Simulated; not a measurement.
The numbers below are computed, except where a source is named.
Effect of the nuclear size on neutral darmstadtium, [Rn] 5f14 6d9 7s1. Level of theory: Dirac Kohn-Sham, relativistic LDA (MacDonald-Vosko exchange, VWN5 correlation), spin-unpolarised, spherical densities, finite nucleus; open shells fill j = l - 1/2 first; Fermi nuclear charge, rms radius 6.05 fm (a radial shooting solver on a logarithmic mesh with Libxc functionals). The rms radius is varied about that value; shifts are against it.

rms radius (fm) = 5.2109: total energy shift (eV) -564; density at nucleus (e/bohr^3) 3.254e+07; 1s1/2 shift (meV) -201000; 2s1/2 shift (meV) -41800; 6s1/2 shift (meV) -202; 6p1/2 shift (meV) -26.0; 7s1/2 shift (meV) -20.6; 6d5/2 shift (meV) 3.86; 7p1/2 (empty) shift (meV) -0.583
rms radius (fm) = 5.6407: total energy shift (eV) -277; density at nucleus (e/bohr^3) 3.034e+07; 1s1/2 shift (meV) -99000; 2s1/2 shift (meV) -20600; 6s1/2 shift (meV) -99.1; 6p1/2 shift (meV) -12.8; 7s1/2 shift (meV) -10.1; 6d5/2 shift (meV) 1.90; 7p1/2 (empty) shift (meV) -0.288
rms radius (fm) = 6.0522: total energy shift (eV) 0; density at nucleus (e/bohr^3) 2.852e+07; 1s1/2 shift (meV) 0.000; 2s1/2 shift (meV) 0.000; 6s1/2 shift (meV) 0.000; 6p1/2 shift (meV) 0.000; 7s1/2 shift (meV) 0.000; 6d5/2 shift (meV) 0.000; 7p1/2 (empty) shift (meV) 0.000
rms radius (fm) = 6.6332: total energy shift (eV) 395; density at nucleus (e/bohr^3) 2.63e+07; 1s1/2 shift (meV) 141000; 2s1/2 shift (meV) 29300; 6s1/2 shift (meV) 141; 6p1/2 shift (meV) 18.4; 7s1/2 shift (meV) 14.4; 6d5/2 shift (meV) -2.71; 7p1/2 (empty) shift (meV) 0.415
rms radius (fm) = 6.7845: total energy shift (eV) 499; density at nucleus (e/bohr^3) 2.578e+07; 1s1/2 shift (meV) 178000; 2s1/2 shift (meV) 36900; 6s1/2 shift (meV) 178; 6p1/2 shift (meV) 23.2; 7s1/2 shift (meV) 18.2; 6d5/2 shift (meV) -3.42; 7p1/2 (empty) shift (meV) 0.524

Slopes of the eigenvalues against <r^2> in GHz/fm^2, as finite differences over the two radii next to the reference (eigenvalue slopes, not the field-shift constants of lines): 1s1/2 4770000, 2s1/2 989000, 6s1/2 4770, 6p1/2 619, 7s1/2 487, 6d5/2 -91.4, 7p1/2 (empty) 13.9.

Time and hardware: 5 timed runs behind this took 0.22 s of wall time each, on one thread (processor not recorded).
